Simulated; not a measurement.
Reactions of C$_{2}$H$_{7}$BO$_{2}$, SMILES `CCOBO`.

Computed with an electronic-structure code on PBE0-D4/def2-TZVP structures; ΔE is electronic, products minus reactants. CCSD(T)/CBS is the MP2 limit (def2-TZVPP, def2-QZVPP) plus CCSD(T) − MP2 in def2-TZVPP, frozen cores. This one scheme is used for every species. Functionals use def2-TZVPP. Elements past krypton have def2 core potentials. For In, Sn outer-core shells are correlated without core-valence functions, which leaves a few kJ/mol of doubt a bond. Each species was taken in one conformer, which may not be the lowest.

```
                                                        reaction  CCSD(T)/CBS(def2) (kJ/mol)
`CCOBO` + `[CH3][In]([OH])[Cl]` → `CC[O][In]([CH3])[Cl]` + `OBO`                          -5
  `CCOBO` + `[NH2][SnH2][OH]` → `[CH3][SnH]([NH2])[OH]` + `COBO`                         -32
                     `CCOBO` + `[SiH3]S` → `OBS[SiH3]` + ethanol                          73
                 `CCOBO` + `OC[SiH2]Cl` → `OBCO` + `CCO[SiH2]Cl`                           ?
```

(1) Fill in the missing values. (An estimate is asked.)

Largest T1 diagnostic: 0.014, for `CC[O][In]([CH3])[Cl]`.

Results:

(1) The program gave: `CCOBO` + `OC[SiH2]Cl` → `OBCO` + `CCO[SiH2]Cl`: +16.3 kJ/mol.

Wall times of runs on species here: PBE0-D4/def2-TZVP vibrational analysis (9 runs), 28 s to 5.1 min each. They ran on 2 to 4 threads of various AMD EPYC and Arm Neoverse processors (where recorded). Some shared hosts; development build.
